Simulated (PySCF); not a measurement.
The aim was a calculation of GeI₂, charge -1, doublet, geometry from GFN2-xTB (a state made from the parent by changing its charge; the spin is typed, not shown lowest) (core potentials on I) (in this run its highest filled SCF level lies above zero, so its values depend strongly on the basis, on diffuse functions most of all) with M06L/def2-SV(P) run with PySCF.

Input for PySCF:
```python
from pyscf import gto, scf, dft

mol = gto.M(
    atom='''
Ge
I  1 2.756983
I  1 2.756983 2 104.985162
''',
    basis='def2-sv(p)',
    ecp={'I': 'def2-sv(p)'},
    charge=-1,
    spin=1,
    verbose=4,
)

mf = dft.UKS(mol)
mf.xc = 'm06l'
mf.max_cycle = 2
mf.kernel()
```

It wrote (shortened):

```
number of shells = 32
number of NR pGTOs = 196
number of NR cGTOs = 84
basis = def2-sv(p)
ecp = {'I': 'def2-sv(p)'}

******** <class 'pyscf.dft.uks.UKS'> ********
method = UKS
initial guess = minao
damping factor = 0
level_shift factor = 0
DIIS = <class 'pyscf.scf.diis.CDIIS'>
diis_start_cycle = 1
diis_space = 8
diis_damp = 0
SCF conv_tol = 1e-09
SCF conv_tol_grad = None
SCF max_cycles = 2
direct_scf = True
direct_scf_tol = 1e-13
number electrons alpha = 42  beta = 41
XC library pyscf.dft.libxc version 7.1.2
    S. Lehtola, C. Steigemann, M. J. T. Oliveira, and M. A. L. Marques,  SoftwareX 7, 1–5 (2018)
XC functionals = m06l
    Y. Zhao and D. G. Truhlar,  J. Chem. Phys. 125, 194101 (2006)
    Y. Zhao and D. G. Truhlar,  J. Chem. Phys. 125, 194101 (2006)
    Y. Zhao and D. G. Truhlar,  Theor. Chem. Acc. 120, 215 (2008)
radial grids:
    Treutler-Ahlrichs [JCP 102, 346 (1995); DOI:10.1063/1.469408] (M4) radial grids

becke partition: Becke, JCP 88, 2547 (1988); DOI:10.1063/1.454033
pruning grids: <function nwchem_prune>
grids dens level: 3
symmetrized grids: False
atomic radii adjust function: <function treutler_atomic_radii_adjust>
small_rho_cutoff = 0
Set gradient conv threshold to 3.16228e-05
tot grids = 64560
init E= -2609.43098564686

cycle= 1 E= -2668.90205433142  delta_E= -59.5  |g|= 2.74  |ddm|= 8.46

cycle= 2 E= -2663.34612709646  delta_E= 5.56  |g|= 3.58  |ddm|= 12.5
SCF not converged.
SCF energy = -2663.34612709646 after 2 cycles  <S^2> = 0.76942524  2S+1 = 2.0193318
```

Question: Diagnose this run.

Answer: max_cycle is too small for the SCF. The run doesn't converge: `SCF not converged.`. Mend: leave the default of 50.
```diff
 mf.xc = 'm06l'
-mf.max_cycle = 2
 mf.kernel()
```
The mended run converges to -2672.55859 Eh.
